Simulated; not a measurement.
Reactions of `CC#CB(S)Cl`.

Computed with an electronic-structure code on PBE0-D4/def2-TZVP structures; ΔE is electronic, products minus reactants. CCSD(T)/CBS adds triple-zeta CCSD(T) − MP2 to the extrapolated MP2 energy (def2 sets, frozen cores). This one scheme is used for every species. Functionals use def2-TZVPP. One conformer a species, not always the lowest.

```json
{"reaction": "`CC#CB(S)Cl` + `O[SiH3]` → `[SiH3]OB(S)Cl` + `C#CC`", "PBE0-D4 (kJ/mol)": "-62", "CCSD/CBS(def2) (kJ/mol)": "-73"}
{"reaction": "`CC#CB(S)Cl` + `C=C[SiH3]` → `C=CB(S)Cl` + `CC#C[SiH3]`", "PBE0-D4 (kJ/mol)": "-10", "CCSD/CBS(def2) (kJ/mol)": "-15"}
{"reaction": "`CC#CB(S)Cl` + `C=N` → `C=NC#CC` + `SBCl`", "PBE0-D4 (kJ/mol)": "86", "CCSD/CBS(def2) (kJ/mol)": "100"}
{"reaction": "`CC#CB(S)Cl` + H₂S → `SB(S)Cl` + `C#CC`", "PBE0-D4 (kJ/mol)": "-11", "CCSD/CBS(def2) (kJ/mol)": "-13"}
{"reaction": "`CC#CB(S)Cl` + `CC(C)O[SiH2]Cl` → `CC(C)OB(S)Cl` + `CC#C[SiH2]Cl`", "PBE0-D4 (kJ/mol)": "-12", "CCSD/CBS(def2) (kJ/mol)": "-13"}
{"reaction": "`CC#CB(S)Cl` + CH₃NH₂ → `CC#CNC` + `SBCl`", "PBE0-D4 (kJ/mol)": "96", "CCSD/CBS(def2) (kJ/mol)": "103"}
```

Problem. Give the CCSD(T)/CBS values in the same order. (Estimate.)

Solution. Computed: -70, -14, 99, -13, -13, 105 kJ/mol.

Largest T1 diagnostic: 0.013, for `C=NC#CC`.

Wall-clock times of runs on species here: PBE0-D4/def2-TZVP vibrational analysis (11 runs), 2.9 s to 6.1 min each. They ran on 2 to 4 threads of Arm Neoverse V1 or Intel Xeon at 2.5 GHz (where recorded). Some shared hosts; development build.
